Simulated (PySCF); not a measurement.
Compound: C₅H₈O₂Si.
SMILES with atom numbers: `[CH2:1]=[C:2]1[O:3][CH2:4][CH:5]=[CH:6][SiH2:7][O:8]1`

Cartesian coordinates in Å at the GFN2-xTB level; atoms count from 1:
```
atom  x, y, z in Å
C1     2.561   -0.284    0.178
C2     1.279   -0.522   -0.052
O3     0.569    0.117   -1.041
C4    -0.022    1.351   -0.671
C5    -1.355    1.222    0.010
C6    -1.896    0.077    0.404
Si7   -1.040   -1.599    0.280
O8     0.564   -1.424    0.631
H9     3.090   -0.830    0.934
H10    3.096    0.443   -0.402
H11    0.666    1.926   -0.033
H12   -0.152    1.905   -1.609
H13   -1.860    2.173    0.140
H14   -2.878    0.112    0.854
H15   -1.229   -2.203   -1.038
H16   -1.400   -2.455    1.403
```

NICS is the negative of the GIAO shielding at a point without a nucleus: at the ring centre (0) and 1 Å above and below it (1); zz is the component along the ring normal. Level: GIAO PBE0/pcSseg-1 (PySCF, non-relativistic, gas phase) on the GFN2-xTB geometry, one conformer.

Ring bond lengths (Å), with Mayer bond orders in brackets: C2–O3 1.375 (0.96), O3–C4 1.418 (0.89), C4–C5 1.501 (1.03), C5–C6 1.326 (1.95), C6–Si7 1.886 (0.87), Si7–O8 1.651 (0.90), O8–C2 1.338 (1.03).

Problem. Give the NICS values of each ring in ppm.

Solution. 
```tsv
ring	type	NICS(0)	NICS(1), two faces	NICS(1)zz, two faces	rms pucker (Å)	centre to ring atoms, mean (Å)
C2–O3–C4–C5–C6–Si7–O8	7-membered ring with 2 O and Si; formal bonds 1 double, 6 single	-1.5	-3.0 / -1.3	2.0 / 2.0	0.34	1.62
```

Problem. What do they say, and how far can they be read as aromaticity?

Solution. 
- C2–O3–C4–C5–C6–Si7–O8: mean NICS(1)zz 2.0 ppm, near zero. C4, Si7 have four or more neighbours, so the value isn't read as a sign of a π ring current.

Problem. At the second NICS(1) probe listed for ring C2–O3–C4–C5–C6–Si7–O8, 1 Å off the ring, what do the in-plane components average?

Solution. The isotropic value is a third of the trace: (3 × -1.3 − (2.0))/2 = -3.0 ppm.

Problem. What are the shieldings of the ring atoms and their hydrogens in the same run (means over atoms taken as equivalent)?

Solution. 
| atoms | environment | σ isotropic (ppm) |
| --- | --- | --- |
| C2 | vinylic carbon bearing oxygen | 12.6 |
| O3 | cyclic ether oxygen | 215.8 |
| C4 | sp3 carbon bound to oxygen | 102.8 |
| C5 | alkene CH carbon | 28.7 |
| C6 | alkene CH carbon | 58.3 |
| Si7 | oxygen-bound silicon | 377.0 |
| O8 | silyl ether oxygen | 186.3 |
| H11 (×2) | methylene hydrogen | 26.90 |
| H13 | vinylic hydrogen | 24.93 |
| H14 | vinylic hydrogen | 25.70 |
| H15 (×2) | Si–H hydrogen | 26.54 |

Time: 61 s wall (with the writing of density and orbital grids); peak memory 0.83 GiB. Hardware: one thread, Arm Neoverse N1 (aarch64), shared host with 64 logical CPUs at a one-minute load of 53. This is the whole shielding run at PBE0/pcSseg-1, SCF included.
